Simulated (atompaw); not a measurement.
## LDA (PW92) PAW (atompaw) dataset for antimony, scalar-relativistic all-electron reference.

The input file (atompaw 4.2.0.5):

```
Sb 51
LDA-PW scalarrelativistic loggrid 1500 logderivrange -4 5 226
5 5 4 0 0 0
5 1 3
0 0 0
c
c
c
c
v
c
c
c
v
c
v
2
2.45 2.30 1.85 1.70
y
-0.3
n
y
3.3
n
y
-0.9
n
modrrkj vanderbiltortho gaussian
bessel
2.00
2.00
2.45
2.45
2.45
1.55
PWSCFOUT
UPFDX 0.0125d0 UPFXMIN -7.d0 UPFZMESH 51.d0
END
```

Command:

```bash
atompaw < Sb.input > Sb.log
```

Resulting log (summary file):

```
[... start of the log left out ...]
   Valence                  :     -464.50469418865845

 PAW parameters:
       lmax =            2
         rc =    2.4540728119626762
        irc =         1100
   rc_shape =    2.3088994055707439
    rc_vloc =    1.8570511588401548
    rc_core =    1.7021228490196456
   Vloc: truncated form - Vps(r)=A.sin(qr)/r for r<rc
   Projector type: modified RKKJ projectors + Vanderbilt ortho.
   Gaussian compensation charge shape with gausstol =   1.0000E-04

 Number of basis functions     6
 No.   n  nodes  l      Energy         Cp coeff         Occ
  1    5    4    0   -0.9617525E+00 -0.1068929E+01  0.2000000E+01
  2  999    5    0   -0.3000000E+00  0.1049716E+00  0.0000000E+00
  3    5    3    1   -0.3669534E+00 -0.3191202E+02  0.3000000E+01
  4  999    4    1    0.3300000E+01 -0.8120361E+00  0.0000000E+00
  5    4    1    2   -0.2466490E+01  0.1979599E+01  0.1000000E+02
  6  999    2    2   -0.9000000E+00  0.1195459E+01  0.0000000E+00

 Eigenvalues of overlap operator (in the basis of projectors):
    1       -2.43597860E-03
    2        8.24808670E-02
    3        1.30458464E+00
    4        7.86583929E+00
    5        1.78214728E+01
    6        8.99675461E+01

The overlap operator has at least one negative eigenvalue!
It might be not positive definite...
Program is stopping.
This probably means that your projectors are too similar
or that your PAW basis is incomplete.
Advice: try to change your input parameters (f.i. : reference energies).
```

The run stopped because the overlap operator built from these waves and projectors is not positive definite.

The run took about 4.3 s on one core of a shared server CPU.
